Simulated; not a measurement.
Results of a calculation; reference values are marked as such.
Question: These are the eigenvalues of the occupied orbitals of an atom or ion with whole-number occupations (eV). Code: a radial shooting solver on a logarithmic mesh with Libxc functionals. Model: scalar-relativistic Kohn-Sham, exchange-only B88, spin-unpolarised, spherical densities, point nucleus.

orbital  eigenvalue
1s        -203931.2
2s        -41929.71
2p        -30723.31
3s        -11277.61
3p        -8304.602
3d        -6636.853
4s        -3251.126
4p        -2293.689
4d        -1659.842
4f        -1080.311
5s        -860.0185
5p        -540.9289
5d        -308.5199
6s        -163.8889
5f         -97.0640
6p         -76.3624
6d         -16.1019
7s         -14.9616
7p          -2.6148

Which element is it, and in what charge state? The configuration may be excited.

Answer: Z = 114, flerovium, charge 0: Fl in [Rn] 5f14 6d10 7s2 7p2. The list shows which subshells hold electrons but not how many an open one holds; the 1s level, -7494.3 hartree, gives Z - s = 122.4 by -(Z - s)^2/2, which with screening and relativity narrows Z to a few neighbours, and the depths of the outer levels then fix element, charge and occupations together.

Timing: the calculation behind this took 0.24 s on one thread (processor not recorded).
